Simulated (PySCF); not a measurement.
Job file and geometry (Å, from GFN2-xTB) of an NMR shielding run on `COB(OC)C1=N[Se]C=C1`, C₅H₈BNO₂Se, GIAO PBE0/pcSseg-1 NMR shielding, non-relativistic, gas phase (PySCF); density fitting, a coarse starting grid and PySCF grid level 2 are the driver's defaults:

```
{"job": {"kind": "nmr", "xc": "PBE0", "basis": "pcSseg-1"}, "charge": 0, "multiplicity": 1}
C     -2.241110    -1.472107    -1.245945
O     -0.876921    -1.133035    -1.129033
B     -0.462667    -0.075386    -0.385272
O     -1.394917     0.665230     0.246637
C     -1.166294     1.799621     1.049966
C      1.111717     0.136461    -0.379154
C      1.982539    -0.763026    -1.058385
C      3.293813    -0.422145    -0.942145
Se     3.455249     1.109044     0.070806
N      1.682173     1.139305     0.244350
H     -2.570984    -2.012409    -0.355096
H     -2.344691    -2.113899    -2.121709
H     -2.857624    -0.578817    -1.360739
H     -1.772060     2.620297     0.659129
H     -0.113189     2.080846     1.051222
H     -1.489056     1.571536     2.068674
H      1.610320    -1.614892    -1.597678
H      4.144943    -0.930307    -1.356804
```

**Question.** Write the output of this run.

**Answer.** 
```
coarse grid: 73672 points
cycle   1  E = -2825.8017161000  dE =  6.877e-01  |g| = 1.066e+00  |ddm| = 4.097e+00
cycle   2  E = -2825.6153004621  dE =  1.864e-01  |g| = 1.351e+00  |ddm| = 1.697e+00
cycle   3  E = -2825.9307029094  dE = -3.154e-01  |g| = 2.255e-01  |ddm| = 1.274e+00
cycle   4  E = -2825.9396549688  dE = -8.952e-03  |g| = 1.191e-01  |ddm| = 3.001e-01
cycle   5  E = -2825.9432477603  dE = -3.593e-03  |g| = 2.833e-02  |ddm| = 1.243e-01
cycle   6  E = -2825.9433727031  dE = -1.249e-04  |g| = 1.223e-02  |ddm| = 2.821e-02
cycle   7  E = -2825.9434045060  dE = -3.180e-05  |g| = 3.804e-03  |ddm| = 1.236e-02
cycle   8  E = -2825.9434072946  dE = -2.789e-06  |g| = 6.389e-04  |ddm| = 3.394e-03
final grid: 156712 points
cycle   9  E = -2825.9434948475  dE =  7.130e-08  |g| = 9.551e-04  |ddm| = 1.954e-03
cycle  10  E = -2825.9434942875  dE =  5.600e-07  |g| = 1.808e-03  |ddm| = 2.516e-03
cycle  11  E = -2825.9434950401  dE = -7.525e-07  |g| = 2.830e-04  |ddm| = 1.706e-03
cycle  12  E = -2825.9434950565  dE = -1.648e-08  |g| = 4.022e-05  |ddm| = 2.173e-04
cycle  13  E = -2825.9434950569  dE = -3.511e-10  |g| = 1.144e-05  |ddm| = 4.579e-05
converged SCF energy = -2825.9434950569

GIAO shielding tensors (ppm)
atom      isotropic    diamagn.    paramagn.     s11        s22        s33       span
  0 C      133.233     242.059    -108.825    106.177    112.097    181.426     75.250
  1 O      231.698     397.397    -165.699     96.752    268.824    329.519    232.766
  2 B       80.814     197.129    -116.314     64.309     87.994     90.140     25.832
  3 O      231.709     396.266    -164.557     87.789    258.613    348.726    260.937
  4 C      130.529     244.891    -114.362    101.671    106.327    183.590     81.919
  5 C        6.236     253.271    -247.035    -58.328    -36.370    113.405    171.732
  6 C       48.095     253.211    -205.116    -29.134     38.408    135.010    164.144
  7 C       25.252     258.948    -233.696    -82.782     13.684    144.855    227.638
  8 Se     698.688    2997.672   -2298.984    158.099    831.135   1106.830    948.731
  9 N     -129.178     324.064    -453.242   -410.261   -179.354    202.080    612.341
 10 H       27.811      28.786      -0.974     24.117     25.205     34.112      9.995
 11 H       27.843      27.550       0.293     23.240     26.258     34.031     10.791
 12 H       27.342      28.853      -1.511     22.803     26.654     32.568      9.766
 13 H       27.680      28.504      -0.824     23.386     25.842     33.813     10.427
 14 H       24.449      29.935      -5.485     16.277     26.819     30.252     13.974
 15 H       27.640      29.214      -1.574     23.531     25.610     33.781     10.250
 16 H       23.643      32.561      -8.917     19.269     22.818     28.843      9.574
 17 H       22.844      30.449      -7.605     20.045     21.334     27.154      7.109
```

Relativistic effects, spin–orbit coupling among them, are left out; they matter for Se and for the light atoms bonded to it.

Size and cost of the density-fitted run: 234 basis functions, 100 s wall time on 1 thread of an Arm Neoverse N1, shared host.
